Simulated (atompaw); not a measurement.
## PBE PAW (atompaw) dataset for boron, scalar-relativistic all-electron reference.

```json
{
  "Element": "boron",
  "Generator": "atompaw 4.2.0.5",
  "Type": "PAW",
  "Functional": "PBE",
  "Relativity": "scalar-relativistic",
  "Frozen core": "[He]",
  "Valence charge": "3",
  "Reference configuration": "2s2 2p1",
  "Partial waves": "2s (bound); 2s channel at 0.75 Ry; 2p (bound); 2p channel at 1.85 Ry",
  "Local potential": "ultrasoft scheme with l = 2 at 0 Ry, radius 2.60 bohr",
  "Core correction": "smooth core density matched at 2.00 bohr",
  "Augmentation charge": "sinc compensation charge, radius 2.85 bohr; PAW radius 2.95 bohr; waves and projectors: bloechl"
}
```

All-electron outer shells of the reference configuration (PBE, scalar-relativistic, ld1.x):

```json
{"shell": "1s", "level (eV)": "-180.59", "outermost node (bohr)": "–", "outermost maximum (bohr)": "0.21"}
{"shell": "2s", "level (eV)": "-9.44", "outermost node (bohr)": "0.46", "outermost maximum (bohr)": "1.52"}
{"shell": "2p", "level (eV)": "-3.61", "outermost node (bohr)": "–", "outermost maximum (bohr)": "1.57"}
```

Results:

```
Cutoffs needed                                           : 8 Ry and 12 Ry (the cutoffs (Ry, on a coarse ladder) from which the occupation-weighted sum of valence levels, in a spherical-Bessel basis at the reference potential, stays within 10 and 1 mRy of its value at 400 Ry)
Ghost test                                               : no extra level below or beside the all-electron valence levels (s, p, d, f tested) (spherical-Bessel basis up to 400 Ry, 20 bohr box)
Lowest eigenvalue of the overlap operator                : 0.65 (s channel)
Overlap eigenvalues printed by atompaw (projector basis) : 0.321, 0.843, 1.12, 4.83
Share of each valence orbital outside the PAW sphere     : 2s 12 %, 2p 25 %
```

Generation and tests took about 0.74 s on one core of a shared server CPU.
